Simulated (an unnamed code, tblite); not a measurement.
Removing and adding an electron: Si4C3. The state is a singlet with charge 0. Geometry: r2SCAN-D4/def2-SVP. The unnamed code, gas phase; energy differences of separate SCF runs; the oxidised species was run as a doublet alone; the reduced species was run as a doublet alone.

```xyz
7

Si    1.520    0.068   -2.173
Si   -0.614    0.033   -1.540
Si    1.427    0.010    0.096
Si    1.181   -0.050    2.421
C    -2.124   -0.006   -0.513
C    -0.155   -0.033    1.259
C    -1.234   -0.022    0.450
```

The xTB rows come from tblite. HOMO above LUMO, or a gap near zero within one spin, warns that the state may not be the lowest or that an electron is smeared out. The structure comes from a short search, and lower isomers may exist.

```
            level  −HOMO (eV)  vertical IE (eV)  −LUMO (eV)  vertical EA (eV)  HOMO–LUMO gap (eV)  IE − EA (eV)                       remarks
         GFN2-xTB        6.76              9.57        5.40              2.85                1.37          6.72                             –
PBE-D4/def2-TZVPD        5.90                 –        3.43              1.33                2.47             –  HOMO above zero (-1 doublet)
PBE0-D4/def2-TZVP        6.69              8.26        2.72                 –                3.97             –                             –
ωB97M-V/def2-TZVP        8.38              8.15        0.84                 –                7.54             –                             –
```

(1) Estimate the rows for GFN1-xTB, PBE-D4/def2-TZVP, PBE0-D4/def2-TZVPD, ωB97M-V/def2-TZVPD.

Answers

(1) 
| level | −HOMO (eV) | vertical IE (eV) | −LUMO (eV) | vertical EA (eV) | HOMO–LUMO gap (eV) | IE − EA (eV) | remarks |
| --- | --- | --- | --- | --- | --- | --- | --- |
| GFN1-xTB | 9.21 | 11.15 | 7.48 | – | 1.72 | – | – |
| PBE-D4/def2-TZVP | 5.89 | 8.19 | 3.41 | – | 2.48 | – | gap within one spin near zero (+1 doublet) |
| PBE0-D4/def2-TZVPD | 6.69 | – | 2.73 | 1.34 | 3.96 | – | HOMO above zero (-1 doublet) |
| ωB97M-V/def2-TZVPD | 8.39 | – | 0.87 | 1.05 | 7.52 | – | – |

   A HOMO above zero means that the electron is unbound at that level or that self-interaction error raises the level; the energy of removing that electron tells which. Raw xTB energy differences between charge states are shifted by several eV; the methods need an empirical correction for them.

Wall-clock times with 7 atoms in the input: PBE-D4/def2-TZVP single point in the unnamed code (2 runs), 3.3 to 11 s each on 4 threads; PBE-D4/def2-TZVPD single point in the unnamed code (2 runs), 5 to 22 s each on 4 threads; PBE0-D4/def2-TZVP single point in the unnamed code (2 runs), 9 to 27 s each on 4 threads; PBE0-D4/def2-TZVPD single point in the unnamed code (2 runs), 8 to 72 s each on 4 threads; wB97M-V/def2-TZVP single point in the unnamed code (2 runs), 17 to 96 s each on 4 threads; wB97M-V/def2-TZVPD single point in the unnamed code (2 runs), 27 s to 2.4 min each on 4 threads. They ran on Arm Neoverse V1. The hosts were shared with other jobs. The unnamed code was a development build.
